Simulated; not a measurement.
Question: Successive ionisation energies (eV) of one element, from differences of total energies of ions in their ground configurations, starting at charge 22: 547.47, 675.48, 707.07, 738.92, 771.02, 870.67, 905.91, 1006.5, 1043.0, 1220.2, 1282.3, 1345.6, 1409.9, 1475.3, 1541.8, 1609.3, 1677.9, 1761.5, 1832.9, 1905.3, 1978.7, 2053.1. Method: Dirac Kohn-Sham, BLYP, spin-unpolarised, spherical densities, finite nucleus; open shells fill j = l - 1/2 first; Fermi nuclear charge, rms radius 5.6995 fm; computed with a radial shooting solver on a logarithmic mesh with Libxc functionals. Which element is it?

Answer: Protactinium (Z = 91). The first species listed is Pa22+ in [Xe] 4f14 5d1, the last Pa43+ in [Kr] 4d10 4f2.

Time and hardware: 23 timed runs behind this took 0.12 to 0.16 s of wall time each (median 0.13 s), on one thread (processor not recorded).
